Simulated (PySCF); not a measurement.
C2H8AlClS (SMILES S.[CH3][Al]([CH3])[Cl]), singlet, at a GFN2-xTB geometry (such geometries of metal compounds can be far from the true shape). Base run: PBE0/6-31G, polarisability (PySCF).

Input for PySCF:
```python
from pyscf import gto, scf, dft
from pyscf.prop import polarizability

mol = gto.Mole()
mol.atom = '''
    Al    0.46316001    0.45156766    0.18098517
    Cl    1.35528483   -0.57808423   -1.34875790
    C     0.85251787   -0.22134812    2.03162027
    H     0.85332703   -1.31298163    2.13973218
    H     0.19465043    0.17519756    2.81070503
    H     1.86238829    0.09418261    2.31418804
    C    -0.30110324    2.25724434   -0.17812650
    H    -0.92844014    2.63197724    0.63509684
    H    -0.91359875    2.28171906   -1.08686736
    H     0.48067650    3.00871753   -0.32782609
    S    -1.91294987   -0.78707190    0.08322969
    H    -1.27374471   -1.94059949    0.24549052
    H    -2.03747084   -0.60338746    1.39291995
'''
mol.basis = '6-31g'
mol.verbose = 4
mol.build()

mf = dft.RKS(mol)
mf.xc = 'pbe0'
mf.kernel()
alpha = mf.Polarizability().polarizability()[2, 2]
print('alpha_zz =', alpha)
```

Each row names what was changed in the base input (with any setting that the change needs).

```json
[
 {"change": "base", "alpha_zz (bohr³)": "66.90", "basis functions": "73", "core-seconds (rough)": "20"},
 {"change": "basis = cc-pVDZ", "alpha_zz (bohr³)": "?", "basis functions": "?", "core-seconds (rough)": "60"},
 {"change": "finite field (a.u.) = 0.02; conv_tol = 1e-11", "alpha_zz (bohr³)": "67.04", "basis functions": "73", "core-seconds (rough)": "30"},
 {"change": "basis = STO-3G", "alpha_zz (bohr³)": "34.63", "basis functions": "45", "core-seconds (rough)": "10"},
 {"change": "functional = lda,vwn", "alpha_zz (bohr³)": "69.84", "basis functions": "73", "core-seconds (rough)": "20"},
 {"change": "basis = 6-31G*", "alpha_zz (bohr³)": "?", "basis functions": "?", "core-seconds (rough)": "40"},
 {"change": "functional = camb3lyp", "alpha_zz (bohr³)": "65.87", "basis functions": "73", "core-seconds (rough)": "50"},
 {"change": "finite field (a.u.) = 0.05; conv_tol = 1e-11", "alpha_zz (bohr³)": "67.91", "basis functions": "73", "core-seconds (rough)": "40"},
 {"change": "functional = hf", "alpha_zz (bohr³)": "63.09", "basis functions": "73", "core-seconds (rough)": "3"},
 {"change": "finite field (a.u.) = 0.001; conv_tol = 1e-11", "alpha_zz (bohr³)": "66.90", "basis functions": "73", "core-seconds (rough)": "30"},
 {"change": "basis = 6-31+G*", "alpha_zz (bohr³)": "78.34", "basis functions": "118", "core-seconds (rough)": "50"},
 {"change": "finite field (a.u.) = 0.005; conv_tol = 1e-11", "alpha_zz (bohr³)": "66.90", "basis functions": "73", "core-seconds (rough)": "30"}
]
```

**Question.** What belongs in the gaps?

**Answer.** 
- basis = cc-pVDZ, alpha_zz (bohr³): 72.62
- basis = cc-pVDZ, basis functions: 122
- basis = 6-31G*, alpha_zz (bohr³): 68.35
- basis = 6-31G*, basis functions: 98

Finite-field rows take the second difference of the energy in a field along z; a small field with loose convergence shows SCF noise divided by the square of the field, and a large one adds hyperpolarisability.
